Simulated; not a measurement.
Species: Cf V. Configuration: [Xe] 4f14 5d10 5f8 6p6 6f2 (not the ground configuration). All-electron calculation, Dirac Kohn-Sham, AM05, spin-unpolarised, spherical densities, finite nucleus; open shells are shared between the two j in proportion to 2j + 1; Fermi nuclear charge, rms radius 5.84 fm (estimated from 0.836 A^(1/3) + 0.57 fm). Program: a radial shooting solver on a logarithmic mesh with Libxc functionals.

Unscreened Slater integrals over Kohn-Sham orbitals (hartree). Large and small components are both included. Empty in this configuration: 6s1/2.

| integral | value |
|---|---|
| F0(6f7/2,6f7/2) | 0.26546 |
| F2(6f7/2,6f7/2) | 0.14445 |
| F4(6f7/2,6f7/2) | 0.097795 |
| F6(6f7/2,6f7/2) | 0.073016 |
| F0(6f7/2,6f5/2) | 0.26691 |
| F2(6f7/2,6f5/2) | 0.14516 |
| F4(6f7/2,6f5/2) | 0.098215 |
| G2(6f7/2,6f5/2) | 0.14511 |
| G4(6f7/2,6f5/2) | 0.098190 |
| G6(6f7/2,6f5/2) | 0.073288 |
| F0(6f7/2,5f7/2) | 0.34046 |
| F2(6f7/2,5f7/2) | 0.067560 |
| F4(6f7/2,5f7/2) | 0.028814 |
| F6(6f7/2,5f7/2) | 0.017713 |
| G0(6f7/2,5f7/2) | 0.017434 |
| G2(6f7/2,5f7/2) | 0.020584 |
| G4(6f7/2,5f7/2) | 0.016476 |
| G6(6f7/2,5f7/2) | 0.013091 |
| F0(6f7/2,5f5/2) | 0.34107 |
| F2(6f7/2,5f5/2) | 0.066322 |
| F4(6f7/2,5f5/2) | 0.028211 |
| G2(6f7/2,5f5/2) | 0.020550 |
| G4(6f7/2,5f5/2) | 0.016359 |
| G6(6f7/2,5f5/2) | 0.012978 |
| F0(6f7/2,6s1/2) | 0.33428 |
| G3(6f7/2,6s1/2) | 0.010615 |
| F0(6f5/2,6f5/2) | 0.26839 |
| F2(6f5/2,6f5/2) | 0.14595 |
| F4(6f5/2,6f5/2) | 0.098701 |
| F0(6f5/2,5f7/2) | 0.34378 |
| F2(6f5/2,5f7/2) | 0.068858 |
| F4(6f5/2,5f7/2) | 0.029310 |
| G2(6f5/2,5f7/2) | 0.020417 |
| G4(6f5/2,5f7/2) | 0.016436 |
| G6(6f5/2,5f7/2) | 0.013082 |
| F0(6f5/2,5f5/2) | 0.34439 |
| F2(6f5/2,5f5/2) | 0.067567 |
| F4(6f5/2,5f5/2) | 0.028663 |
| G0(6f5/2,5f5/2) | 0.017282 |
| G2(6f5/2,5f5/2) | 0.020379 |
| G4(6f5/2,5f5/2) | 0.016318 |
| F0(6f5/2,6s1/2) | 0.33763 |
| G3(6f5/2,6s1/2) | 0.011273 |
| F0(5f7/2,5f7/2) | 0.86218 |
| F2(5f7/2,5f7/2) | 0.43666 |
| F4(5f7/2,5f7/2) | 0.28791 |
| F6(5f7/2,5f7/2) | 0.21239 |
| F0(5f7/2,5f5/2) | 0.87075 |
| F2(5f7/2,5f5/2) | 0.44083 |
| F4(5f7/2,5f5/2) | 0.29069 |
| G2(5f7/2,5f5/2) | 0.44014 |
| G4(5f7/2,5f5/2) | 0.29031 |
| G6(5f7/2,5f5/2) | 0.21420 |
| F0(5f7/2,6s1/2) | 0.77146 |
| G3(5f7/2,6s1/2) | 0.23664 |
| F0(5f5/2,5f5/2) | 0.87960 |
| F2(5f5/2,5f5/2) | 0.44540 |
| F4(5f5/2,5f5/2) | 0.29381 |
| F0(5f5/2,6s1/2) | 0.77684 |
| G3(5f5/2,6s1/2) | 0.23167 |
| F0(6s1/2,6s1/2) | 0.71950 |

The run behind this took 0.31 s on one thread (processor not recorded).
